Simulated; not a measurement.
Program: an electronic-structure code.

Input file:

```yaml
crystal:
  periodic: [false, false, false]
  atoms:
    - { symbol: Zn, position_ang: [-0.021852, 0.103619, -0.019242] }
    - { symbol: Cl, position_ang: [0.02084, -0.09882, 2.172847] }
    - { symbol: Cl, position_ang: [0.019462, -0.092284, -2.137359] }
basis:
  gaussian: { orbitals: def2-SVP }
hamiltonian:
  xc: pbe0
md:
  timestep: 1.0
  n_steps: 25
  ensemble: nvt_langevin
  initial_velocities: maxwell_boltzmann
  seed: 865929
```

Command:

```bash
$ dft run input.yaml --threads 1 --pin off --max-ram 2048MiB --backend cpu --events-out ev --progress --plain --runs-dir out
```

Does this input run?

The program refused the input.

```
Error: invalid value for `md.temperature`: is required — the nvt_* ensembles, npt_langevin and the maxwell_boltzmann velocity draw need a target temperature in K
```

Cost: the PBE0/def2-SVP dynamics run behind this (3 atoms in its input) lasted 0.02 s of wall time on one thread of Arm Neoverse V1. The host was shared, and the program was a development build.
